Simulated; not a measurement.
A set of 12 reactions (isomerisation), with CCSD(T)/CBS values in kJ/mol:

| reaction | ΔE |
| --- | --- |
| `OC(S)S[SiH3]` → `CS[SiH](O)S` | -295.2 |
| `N/C(Cl)=[CH]/[GeH3]` → `C=[CH][GeH]([NH2])[Cl]` | -191.1 |
| `FC#C[SiH3]` → `F[SiH]1C=C1` | -243.0 |
| `FCC(F)(CF)CF` → `CC(F)(F)CC(F)F` | -97.6 |
| `BC(=C)SC` → `B/C=C(\C)S` | -31.6 |
| `C[SiH]1OB1O` → `O=C[SiH2]BO` | 232.5 |
| `C=C[SiH2]O` → `C1OC[SiH2]1` | 216.0 |
| `C=C=C(F)CC` → `C=CC(=C)CF` | -60.6 |
| `[CH]1=N[CH2][AlH]1` → `N#C[CH2][AlH2]` | -107.7 |
| `C[SiH]([SiH3])C=S` → `[SiH3][SiH2]CC=S` | 18.4 |
| `C1CCSC1` → `C=C(C)CS` | 65.3 |
| `BC(CF)N=C` → `BN/C(C)=C\F` | -194.6 |

Calculated with an electronic-structure code (gas phase, PBE0-D4/def2-TZVP geometries, no zero-point term in ΔE). CCSD(T)/CBS adds triple-zeta CCSD(T) − MP2 to the extrapolated MP2 energy (def2 sets, frozen cores). Double bonds are as drawn, so ΔE can hold a change between cis and trans. DFT in def2-TZVPP. B3LYP here is the variant with VWN-RPA as its local correlation; programs differ in this. For Ge outer-core shells are correlated without core-valence functions, which leaves a few kJ/mol of doubt a bond. Scalar relativity is left out up to krypton. One conformer a species, not always the lowest. Close contacts that the SMILES don't draw, and that count in the energies: Al···N 2.37 Å in `[CH]1=N[CH2][AlH]1`.

(1) Give the mean, mean absolute and largest difference (level minus CCSD(T)/CBS, kJ/mol) for: PBE0-D4, ωB97X-V, B2PLYP, r2SCAN, PBE0, B3LYP, HF/def2-TZVPP, MP2/def2-TZVPP, CCSD/def2-TZVPP, HF/def2-QZVPP, SCS-MP2/def2-QZVPP, HF/CBS(def2), MP2/CBS(def2), CCSD/CBS(def2). (Best estimate.)

The largest T1 diagnostic in the set is 0.017, for `O=C[SiH2]BO` (customary mark 0.02).

CCSD(T)/CBS is a level of theory with its own doubt, and the functionals carry their triple-zeta basis error, so these figures describe this set and don't rank the functionals.

## Answers

(1) The program gave:
```json
{"level": "PBE0-D4", "mean": "0.9", "mean absolute": "9.8", "largest": "-27.1"}
{"level": "ωB97X-V", "mean": "0.7", "mean absolute": "6.9", "largest": "-24.3"}
{"level": "B2PLYP", "mean": "-0.5", "mean absolute": "4.4", "largest": "12.7"}
{"level": "r2SCAN", "mean": "-0.2", "mean absolute": "7.5", "largest": "17.6"}
{"level": "PBE0", "mean": "1.2", "mean absolute": "10.0", "largest": "-27.1"}
{"level": "B3LYP", "mean": "0.0", "mean absolute": "7.7", "largest": "17.8"}
{"level": "HF/def2-TZVPP", "mean": "-4.5", "mean absolute": "13.7", "largest": "-38.4"}
{"level": "MP2/def2-TZVPP", "mean": "-0.4", "mean absolute": "4.9", "largest": "15.8"}
{"level": "CCSD/def2-TZVPP", "mean": "-0.5", "mean absolute": "3.5", "largest": "-11.6"}
{"level": "HF/def2-QZVPP", "mean": "-4.6", "mean absolute": "13.3", "largest": "-37.4"}
{"level": "SCS-MP2/def2-QZVPP", "mean": "-0.1", "mean absolute": "3.7", "largest": "-14.9"}
{"level": "HF/CBS(def2)", "mean": "-4.6", "mean absolute": "13.3", "largest": "-37.3"}
{"level": "MP2/CBS(def2)", "mean": "-0.4", "mean absolute": "6.2", "largest": "20.9"}
{"level": "CCSD/CBS(def2)", "mean": "-0.6", "mean absolute": "1.8", "largest": "-5.0"}
```

Wall times of runs on species here (7 to 14 atoms): PBE0-D4/def2-TZVPP single point (24 runs), 1.4 to 15 s each on 2 to 4 threads, plus one NVIDIA H100 GPU for 2 of the runs; wB97X-V/def2-TZVPP single point (24 runs), 3.4 to 17 s each on 2 to 4 threads, plus one NVIDIA H100 GPU for 2 of the runs; MP2/def2-QZVPP single point (24 runs), 8 to 52 s each on 2 to 4 threads, plus one NVIDIA H100 GPU for 2 of the runs; PBE0-D4/def2-TZVP relaxation (24 runs), 10 to 98 s each on 2 to 4 threads, plus one NVIDIA H100 GPU for 2 of the runs; PBE0-D4/def2-TZVP vibrational analysis (11 runs), 44 s to 5 min each on 2 to 4 threads, plus one NVIDIA H100 GPU for 2 of the runs; CCSD(T)/def2-TZVPP single point (24 runs), 12 s to 6.1 min each on 2 to 4 threads, plus one NVIDIA H100 GPU for 2 of the runs. They ran on various AMD EPYC, Arm Neoverse and Intel Xeon processors (where recorded). Some hosts and some GPUs were shared with other jobs. The program was a development build.
